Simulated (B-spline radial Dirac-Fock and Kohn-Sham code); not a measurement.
# Scattering functions of Bh⁶³⁺

System: the Bh⁶³⁺ ion, configuration [Kr] 4d8 (predicted ground configuration).

Input of the calculation (task.json; shells as n, l, electrons):

```json
{"items": [{
  "Z": 107,
  "q": 63,
  "cfg": [[1, 0, 2], [2, 0, 2], [2, 1, 6], [3, 0, 2], [3, 1, 6], [3, 2, 10], [4, 0, 2], [4, 1, 6], [4, 2, 8]],
  "A": 270,
  "rrms": 5.9733,
  "do": ["scatter"],
  "s": [0.0, 0.05, 0.1, 0.15, 0.2, 0.25, 0.3, 0.35, 0.4, 0.45, 0.5, 0.6, 0.7, 0.8, 0.9, 1.0, 1.1, 1.2, 1.4, 1.6, 1.8, 2.0, 2.5, 3.0, 3.5, 4.0, 5.0, 6.0],
  "pz": [0, 0.1, 0.2, 0.3, 0.4, 0.5, 0.6, 0.8, 1.0, 1.2, 1.4, 1.6, 1.8, 2.0, 2.5, 3.0, 4.0, 5.0, 7.0, 10.0, 15.0, 20.0, 30.0, 40.0, 60.0, 100.0],
  "hv_scatter": [1000, 2000, 8047.8, 17479.3, 20000, 30000, 50000, 200000]
}]}
```

Run with: `python xray_run.py task.json out`

The computed values come from a radial finite-basis atomic code: relativistic Hartree-Fock (Dirac-Fock) wave functions, averaged over the configuration. f₀ is the Fourier transform of the spherical electron density, S the Waller-Hartree incoherent function, and s = sin θ/λ. The electron scattering factor follows from the Mott-Bethe formula f_e = 0.023934 Å⁻¹·(Z − f₀)/s².

| s (Å⁻¹) | f₀ | S | f_e (Å) |
| --- | --- | --- | --- |
| 0 | 44.000 | 0.000 | – |
| 0.05 | 43.973 | 0.023 | 603.392 |
| 0.1 | 43.894 | 0.090 | 151.039 |
| 0.15 | 43.761 | 0.202 | 67.269 |
| 0.2 | 43.577 | 0.358 | 37.949 |
| 0.25 | 43.342 | 0.555 | 24.377 |
| 0.3 | 43.058 | 0.793 | 17.004 |
| 0.35 | 42.726 | 1.068 | 12.558 |
| 0.4 | 42.347 | 1.379 | 9.671 |
| 0.45 | 41.925 | 1.723 | 7.691 |
| 0.5 | 41.461 | 2.096 | 6.274 |
| 0.6 | 40.419 | 2.922 | 4.427 |
| 0.7 | 39.243 | 3.831 | 3.310 |
| 0.8 | 37.956 | 4.800 | 2.582 |
| 0.9 | 36.584 | 5.806 | 2.081 |
| 1 | 35.151 | 6.830 | 1.720 |
| 1.1 | 33.682 | 7.856 | 1.450 |
| 1.2 | 32.199 | 8.872 | 1.243 |
| 1.4 | 29.279 | 10.841 | 0.949 |
| 1.6 | 26.529 | 12.704 | 0.752 |
| 1.8 | 24.044 | 14.459 | 0.613 |
| 2 | 21.874 | 16.115 | 0.509 |
| 2.5 | 17.805 | 19.861 | 0.342 |
| 3 | 15.185 | 23.005 | 0.244 |
| 3.5 | 13.283 | 25.529 | 0.183 |
| 4 | 11.643 | 27.555 | 0.143 |
| 5 | 8.771 | 30.704 | 0.094 |
| 6 | 6.729 | 33.151 | 0.067 |

f₀ starts at the number of electrons, 44, and has fallen to half at s ≈ 1.99 Å⁻¹. The sum of ⟨r²⟩ over the electrons is 1.445 bohr². For an ion f_e diverges as s goes to zero, because of the net charge.
